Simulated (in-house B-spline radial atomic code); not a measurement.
Checks on a self-consistent run for U⁸⁺, [Xe] 4f14 5d10 6s2 6p3 10g1. Level of theory: Dirac-Hartree-Fock, average of configuration, Fermi nucleus of rms radius 5.8571 fm; calculated with an all-electron radial atomic-structure program (B-spline basis).

| orbital | q | ε (Eh) | <1/r> | <r²> | small-component weight |
| --- | --- | --- | --- | --- | --- |
| 1s1/2 | 2 | -4283.68474 | 122.409 | 0.000262032 | 0.12726 |
| 2s1/2 | 2 | -810.74246 | 30.9587 | 0.00385782 | 0.030013 |
| 2p1/2 | 2 | -780.97484 | 30.8794 | 0.00266444 | 0.030128 |
| 2p3/2 | 4 | -640.17605 | 22.7756 | 0.00382644 | 0.025491 |
| 3s1/2 | 2 | -211.22947 | 11.2784 | 0.0249095 | 0.010321 |
| 3p1/2 | 2 | -197.72097 | 11.1748 | 0.0224244 | 0.010265 |
| 3p3/2 | 4 | -164.94435 | 9.04197 | 0.0285118 | 0.0089203 |
| 3d3/2 | 4 | -143.63863 | 8.92472 | 0.0214601 | 0.0087749 |
| 3d5/2 | 6 | -137.04006 | 8.493 | 0.0230816 | 0.0084343 |
| 4s1/2 | 2 | -58.91497 | 4.82228 | 0.115475 | 0.0037218 |
| 4p1/2 | 2 | -52.78283 | 4.71078 | 0.115374 | 0.0036213 |
| 4p3/2 | 4 | -44.12357 | 4.00224 | 0.141808 | 0.003141 |
| 4d3/2 | 4 | -34.31702 | 3.81631 | 0.141394 | 0.0029212 |
| 4d5/2 | 6 | -32.71269 | 3.66572 | 0.149905 | 0.0027959 |
| 5s1/2 | 2 | -17.09603 | 2.12212 | 0.498976 | 0.0011682 |
| 5p1/2 | 2 | -14.60475 | 2.01276 | 0.542471 | 0.0010788 |
| 5p3/2 | 4 | -12.53676 | 1.76163 | 0.659717 | 0.0009229 |
| 4f5/2 | 6 | -19.78317 | 3.38605 | 0.144064 | 0.0024328 |
| 4f7/2 | 8 | -19.37064 | 3.32966 | 0.148271 | 0.0023813 |
| 5d3/2 | 4 | -8.71968 | 1.56022 | 0.811917 | 0.0007526 |
| 5d5/2 | 6 | -8.39924 | 1.50518 | 0.859911 | 0.00071419 |
| 6s1/2 | 2 | -6.00762 | 0.983882 | 2.06153 | 0.00035295 |
| 6p1/2 | 1 | -5.18802 | 0.914467 | 2.3624 | 0.00031509 |
| 6p3/2 | 2 | -4.69359 | 0.821443 | 2.80452 | 0.00027161 |
| 10g7/2 | 0.44444 | -0.42815 | 0.104593 | 240.029 | 1.5347e-05 |
| 10g9/2 | 0.55556 | -0.42824 | 0.104562 | 239.94 | 1.5339e-05 |

Electron-electron repulsion V_ee = 9615.8138 hartree.

Task: What total energy follows from the eigenvalues?

Result: The eigenvalues count the repulsion twice, so E = Σqε - V_ee = -18418.921 - 9615.814 = -28034.735 hartree; the run printed -28034.735.

Task: Does the Dirac virial theorem hold?

Result: For a point nucleus E = -2c²Σq·w, with w the small-component weight. Here Σq·w = 0.74575 and c = 137.0360, so the ratio E/(-2c²Σq·w) is 1.000934; the finite nucleus accounts for the departure from 1.

Task: What diamagnetic shielding (Lamb formula) and susceptibility (Langevin formula) do the radii give?

Result: σ = (α²/3)Σq<1/r> = 781.833/(3·137.036²) = 13878 ppm, and χ = -0.79199×10⁻⁶·Σq<r²> = -214×10⁻⁶ cm³/mol with Σq<r²> = 270.21 bohr². Both are non-relativistic formulas without the paramagnetism of open shells; for so heavy an element the full relativistic shielding is larger by tens of per cent.

Timing: the run behind this needed 2 s of wall time on one thread (processor not recorded).
